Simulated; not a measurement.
trans-[Mn(NH3)2(acac)2]2+ (C₁₀H₂₀MnN₂O₄²⁺). Total charge 2; quartet. Geometry r2SCAN-D4/def2-SVP.

```xyz
37

C     1.7156    1.0827   -2.0463
C     3.0561    1.6617   -2.3268
C     0.7804    0.8326   -3.0632
C    -0.5300    0.4019   -2.8032
C    -1.5488    0.2665   -3.8776
C    -1.7162   -1.0791    2.0465
C    -3.0555   -1.6614    2.3257
C    -0.7821   -0.8274    3.0637
C     0.5297   -0.4000    2.8036
C     1.5478   -0.2658    3.8788
Mn    0.0001   -0.0001   -0.0001
N    -0.7435    1.8093    0.5803
N     0.7432   -1.8097   -0.5804
O     1.4714    0.8394   -0.7933
O    -0.9471    0.1064   -1.6081
O    -1.4704   -0.8387    0.7931
O     0.9481   -0.1069    1.6086
H    -1.0678    1.8143    1.5544
H    -1.5406    2.0764   -0.0088
H    -0.0262    2.5386    0.4931
H     1.0785   -1.8118   -1.5507
H     0.0215   -2.5358   -0.5046
H     1.5324   -2.0833    0.0164
H     3.1959    1.8830   -3.3914
H     3.1935    2.5799   -1.7319
H     3.8368    0.9599   -1.9867
H     1.0576    1.0633   -4.0929
H    -1.1539    0.5517   -4.8597
H    -2.4266    0.8876   -3.6331
H    -1.9129   -0.7745   -3.9094
H    -3.2151   -1.8354    3.3962
H    -3.8387   -0.9921    1.9321
H    -3.1634   -2.6115    1.7758
H    -1.0607   -1.0545    4.0939
H     1.1484   -0.5395    4.8624
H     1.9233    0.7712    3.9027
H     2.4193   -0.8987    3.6411
```

Single mean-field runs in def2-TZVP are fitted with def2-universal-jkfit. At HF/STO-3G the charge 2 quartet is spin-contaminated (final ⟨S²⟩ up to 4.01, 3.75 for a pure state). Another isomer (quartet) lies 0.07 eV lower at PBE0-D4/def2-TZVP; other spin states weren't run for this one.

(1) Estimate the α-spin orbital energies around the gap (eV) with HF/STO-3G, PBE-D4/def2-SVP, PBE-D4/def2-TZVP, r2SCAN-D4/def2-TZVP, PBE0-D4/def2-SVP.

## Answers

(1) 
| orbital | HF/STO-3G | PBE-D4/def2-SVP | PBE-D4/def2-TZVP | r2SCAN-D4/def2-TZVP | PBE0-D4/def2-SVP |
| --- | --- | --- | --- | --- | --- |
| HOMO−13 | -20.80 | -16.19 | -16.23 | -16.61 | -17.81 |
| HOMO−12 | -20.69 | -16.01 | -16.04 | -16.51 | -17.78 |
| HOMO−11 | -20.37 | -15.99 | -16.03 | -16.44 | -17.68 |
| HOMO−10 | -20.31 | -15.83 | -15.87 | -16.23 | -17.40 |
| HOMO−9 | -19.84 | -15.67 | -15.69 | -16.05 | -17.25 |
| HOMO−8 | -19.83 | -15.55 | -15.57 | -15.94 | -17.13 |
| HOMO−7 | -19.49 | -14.96 | -14.93 | -15.63 | -17.09 |
| HOMO−6 | -19.38 | -14.94 | -14.91 | -15.44 | -17.01 |
| HOMO−5 | -18.58 | -14.78 | -14.79 | -15.27 | -16.66 |
| HOMO−4 | -18.36 | -14.78 | -14.71 | -15.12 | -16.59 |
| HOMO−3 | -18.15 | -14.18 | -14.13 | -14.83 | -16.37 |
| HOMO−2 | -15.89 | -13.92 | -13.93 | -14.19 | -15.33 |
| HOMO−1 | -15.05 | -13.39 | -13.38 | -13.57 | -14.50 |
| HOMO | -14.80 | -13.08 | -13.05 | -13.35 | -14.38 |
| LUMO | -5.83 | -11.33 | -11.28 | -11.51 | -11.16 |
| LUMO+1 | -4.37 | -10.85 | -10.75 | -10.97 | -10.72 |
| LUMO+2 | -2.77 | -9.76 | -9.77 | -9.60 | -8.92 |
| LUMO+3 | -2.74 | -9.72 | -9.73 | -9.59 | -8.91 |
| LUMO+4 | 2.25 | -7.24 | -7.42 | -6.81 | -6.46 |
| LUMO+5 | 2.66 | -6.66 | -6.91 | -6.32 | -5.63 |
| β HOMO | -15.06 | -13.26 | -13.25 | -13.43 | -14.33 |
| β LUMO | -2.91 | -12.21 | -12.14 | -11.83 | -10.94 |

Cost: 5 timed runs behind this (inputs of 37 atoms) took 4.5 to 15 s of wall time each (median 10 s), on one NVIDIA H100 GPU, with 2 threads of AMD EPYC 7R13. Among them: PBE-D4/def2-SVP single point, 9 s; PBE0-D4/def2-SVP single point, 10 s; PBE-D4/def2-TZVP single point, 15 s; r2SCAN-D4/def2-TZVP single point, 15 s. Launch command: `dft run in.yaml --threads 2 --pin off --events-out ev --progress --plain --max-ram 32768MiB --backend cuda --devices 0, --max-vram 18GiB`. This isn't a like-for-like benchmark. The hosts and some GPUs were shared, and the program was a development build.
